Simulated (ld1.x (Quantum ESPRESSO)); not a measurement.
## Building the PAW potential for Rb (PBE, scalar-relativistic).

```json
{
 "Element": "Rb",
 "Generator": "ld1.x (Quantum ESPRESSO) 7.5",
 "Type": "PAW",
 "Functional": "PBE",
 "Relativity": "scalar-relativistic",
 "Frozen core": "[Ar] 3d10",
 "Valence charge": "9",
 "Reference configuration": "4s2 4p6 4d0 5s0 5p0 (charge +1)",
 "Partial waves": "4s (bound): rcut 2.10, rcutus 2.55 bohr; 5s (bound, empty): rcut 2.10, rcutus 2.55 bohr; 4p (bound): rcut 2.30, rcutus 3.15 bohr; 5p (bound, empty): rcut 2.30, rcutus 3.15 bohr; 4d (bound, empty): rcut 3.25, rcutus 4.00 bohr; 4d channel at 0.05 Ry: rcut 3.25, rcutus 4.00 bohr",
 "Local potential": "all-electron potential smoothed inside 2.40 bohr (lloc = -1)",
 "Core correction": "Bessel-smoothed model core inside 2.25 bohr",
 "Augmentation charge": "BESSEL, radius 2.35 bohr"
}
```

All-electron outer shells of the reference configuration (PBE, scalar-relativistic, ld1.x):

```tsv
shell	level (eV)	outermost node (bohr)	outermost maximum (bohr)
3d	-109.74	–	0.39
4s	-37.63	0.62	1.25
4p	-21.65	0.64	1.42
5s	-6.05	1.77	3.77
4d	-3.74	0.70	2.62
5p	-3.60	2.13	4.78
```

**Question.** Does the generator finish with these settings?

**Answer.** No. ld1.x (Quantum ESPRESSO) 7.5 stopped with "find_q: problem finding q": no Bessel wave vectors were found that match the logarithmic derivative at the chosen radius.

Timing: the calculation behind this lasted 0.12 s of wall time on one thread (processor not recorded).
